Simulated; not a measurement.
Two isomers of CH4BClS: A = `SCBCl`, B = `CSBCl`.

Gas-phase electronic energies from the program, PBE0-D4/def2-TZVP geometries. CBS: MP2 limit from def2 TZ/QZ plus the TZ coupled-cluster correction, frozen cores. Functionals use def2-TZVPP. B3LYP here is the variant with VWN-RPA as its local correlation; programs differ in this. One conformer a species, not always the lowest.

A:

Z-matrix (Å, degrees):
```
C
B 1 1.558
S 1 1.809 2 111.5
H 1 1.096 2 108.3 3 -122.5
H 1 1.096 2 108.3 3 122.4
Cl 2 1.746 1 118.7 3 180.0
H 2 1.192 1 124.4 3 -0.1
H 3 1.343 1 97.5 2 180.0
```

B:

Z-matrix (Å, degrees):
```
C
S 1 1.810
H 1 1.088 2 110.2
H 1 1.089 2 109.0 3 120.4
H 1 1.089 2 109.0 3 -120.4
B 2 1.766 1 103.2 3 -0.0
Cl 6 1.749 2 119.0 1 -180.0
H 6 1.191 2 121.7 1 0.0
```

Which isomer does CCSD(T)/CBS put lower? Give the gap. (An estimate is asked.)

Computed: B, by 84.5 kJ/mol.

Give E(B) − E(A) in kJ/mol with CCSD/def2-TZVPP, PBE-D4, LDA (SPW92), r2SCAN-D4, CCSD(T)/def2-SVP, MP2/def2-TZVPP, B3LYP-D4. (Best estimate.)

The calculation gave: CCSD/def2-TZVPP -80.4, PBE-D4 -92.3, LDA (SPW92) -91.7, r2SCAN-D4 -91.0, CCSD(T)/def2-SVP -88.3, MP2/def2-TZVPP -88.2, B3LYP-D4 -86.2. None reverses the order clearly.

Does the order hold for the free energy at 298.15 K (harmonic terms from PBE0-D4)? (Estimate.)

Computed: Yes: G(B) − G(A) = -73.4 kJ/mol, for one conformer each. Modes under 60 cm⁻¹, often nearly free rotors, make the harmonic entropy too high.

Largest T1 diagnostic: 0.013.

From PBE to PBE0 (25 % exact exchange), in def2-TZVPP and without D4, E(B) − E(A) moves by +4.1 kJ/mol. In def2-TZVPP, CCSD(T) changes the Hartree–Fock value by −10.5 kJ/mol (the triples alone add −3.6 kJ/mol) and MP2 changes it by −14.7 kJ/mol.

Wall-clock times of runs on species here (8 atoms): PBE-D4/def2-TZVPP single point (2 runs), 2.9 to 4.5 s each; PBE0-D4/def2-TZVPP single point (2 runs), 3.7 to 5 s each; r2SCAN-D4/def2-TZVPP single point (2 runs), 6 to 6.5 s each; B3LYP-D4/def2-TZVPP single point (2 runs), 6 to 7.5 s each; CCSD(T)/def2-TZVPP single point (2 runs), 73 s to 1.8 min each; PBE0-D4/def2-TZVP vibrational analysis (2 runs), 2 to 2.8 min each. They ran on 2 threads of Intel Xeon Platinum 8259CL (where recorded). Some hosts were shared with other jobs. The program was a development build.
